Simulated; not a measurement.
Program: an electronic-structure code.

The input (input.yaml):

```yaml
crystal:
  periodic: [false, false, false]
  atoms:
    - { symbol: Ga, position_ang: [-0.037981, 0.067568, -0.040339] }
    - { symbol: H, position_ang: [-0.590495, -0.730888, 1.211073] }
    - { symbol: "N", position_ang: [1.745358, -0.129753, -0.556723] }
    - { symbol: H, position_ang: [2.333697, -0.779761, -0.06911] }
    - { symbol: H, position_ang: [1.978593, -0.163788, -1.532154] }
    - { symbol: "N", position_ang: [-1.214434, 0.570975, -1.410766] }
    - { symbol: H, position_ang: [-2.162039, 0.241336, -1.388367] }
    - { symbol: H, position_ang: [-0.898294, 0.547925, -2.363384] }
    - { symbol: "N", position_ang: [0.16633, 2.0931, 0.829431] }
    - { symbol: H, position_ang: [1.148142, 2.249903, 0.652467] }
    - { symbol: Si, position_ang: [-0.887721, 3.3243, 0.067938] }
    - { symbol: H, position_ang: [-2.294459, 2.92063, 0.210476] }
    - { symbol: H, position_ang: [-0.702653, 4.595708, 0.818137] }
    - { symbol: H, position_ang: [-0.449321, 3.546486, -1.317103] }
    - { symbol: H, position_ang: [0.053379, 2.041459, 1.829923] }
basis:
  gaussian: { orbitals: def2-SVP }
hamiltonian:
  xc: hf
neb:
  order_check: false
  images: 0
  f_tol: 0.05
  max_iterations: 8
  climbing: true
  final_atoms:
    - { symbol: Ga, position_ang: [0.2271936, 0.61985965, -0.92651225] }
    - { symbol: H, position_ang: [-0.21215437, 0.66991697, 3.36654926] }
    - { symbol: "N", position_ang: [1.6816895, -0.46831086, -0.86080938] }
    - { symbol: H, position_ang: [1.72368273, -1.37983822, -1.2697071] }
    - { symbol: H, position_ang: [2.53690442, -0.24553228, -0.39316262] }
    - { symbol: "N", position_ang: [-1.27871847, 0.11478009, -1.80385682] }
    - { symbol: H, position_ang: [-1.39094046, -0.76315731, -2.26878456] }
    - { symbol: H, position_ang: [-2.10787751, 0.66923016, -1.87059454] }
    - { symbol: "N", position_ang: [0.3111313, 2.25648598, -0.07645742] }
    - { symbol: H, position_ang: [1.18234519, 2.43132238, 0.39337301] }
    - { symbol: Si, position_ang: [-0.80902999, 3.56671977, -0.02180488] }
    - { symbol: H, position_ang: [-2.04827796, 3.15153307, -0.72444802] }
    - { symbol: H, position_ang: [-1.1676027, 3.95170361, 1.36849082] }
    - { symbol: H, position_ang: [-0.29715931, 4.79755563, -0.68091449] }
    - { symbol: H, position_ang: [-0.16308396, 1.02293138, 2.71013798] }
  initial_path:
    images:
      - { positions_ang: [[-0.037981, 0.067568, -0.040339], [-0.590495, -0.730888, 1.211073], [1.745358, -0.129753, -0.556723], [2.333697, -0.779761, -0.06911], [1.978593, -0.163788, -1.532154], [-1.214434, 0.570975, -1.410766], [-2.162039, 0.241336, -1.388367], [-0.898294, 0.547925, -2.363384], [0.16633, 2.0931, 0.829431], [1.148142, 2.249903, 0.652467], [-0.887721, 3.3243, 0.067938], [-2.294459, 2.92063, 0.210476], [-0.702653, 4.595708, 0.818137], [-0.449321, 3.546486, -1.317103], [0.053379, 2.041459, 1.829923]] }
      - { positions_ang: [[-0.06079247, -0.00800168, -0.02856417], [-0.14085798, -0.05189196, 1.88926355], [1.64816656, -0.05161419, -0.92430964], [2.0893488, -0.98114275, -1.17924901], [2.1455127, 0.85396418, -1.16133699], [-1.68926898, 0.07972971, -1.0606351], [-2.3924875, -0.71179817, -1.00939585], [-1.88037601, 0.91943887, -1.67870835], [0.09061703, 2.08371308, 0.72962314], [0.45208108, 2.26759666, 1.70900804], [-0.40626746, 3.47508736, -0.33319365], [-0.72757101, 2.97823462, -1.66796022], [-1.58012291, 4.12918085, 0.23745355], [0.68978662, 4.43548016, -0.42293474], [-0.04966646, 0.97722327, 1.84243842]] }
      - { positions_ang: [[0.2271936, 0.61985965, -0.92651225], [-0.21215437, 0.66991697, 3.36654926], [1.6816895, -0.46831086, -0.86080938], [1.72368273, -1.37983822, -1.2697071], [2.53690442, -0.24553228, -0.39316262], [-1.27871847, 0.11478009, -1.80385682], [-1.39094046, -0.76315731, -2.26878456], [-2.10787751, 0.66923016, -1.87059454], [0.3111313, 2.25648598, -0.07645742], [1.18234519, 2.43132238, 0.39337301], [-0.80902999, 3.56671977, -0.02180488], [-2.04827796, 3.15153307, -0.72444802], [-1.1676027, 3.95170361, 1.36849082], [-0.29715931, 4.79755563, -0.68091449], [-0.16308396, 1.02293138, 2.71013798]] }
```

Command:

```bash
$ dft run input.yaml --threads 4 --pin off --max-ram 5120MiB --backend cpu --events-out ev --progress --plain --runs-dir out
```

Question: What does the program answer?

Answer: The program refused the input.

```
Error: 2 input errors — fix all and re-run
  1. invalid value for `neb.images`: must be ≥ 1; got 0
  2. invalid value for `neb.initial_path`: its number of entries is 3 where neb.images is 0 — a listed band holds both endpoints and every movable image in path order, neb.images + 2 = 2 entries, and is never re-spaced: set neb.images to 1, or list 2 entries
```

Cost: the run behind this (15 atoms in its input) lasted 0.03 s of wall time on 4 threads of Arm Neoverse V1. The host was shared with other jobs. The program was a development build.
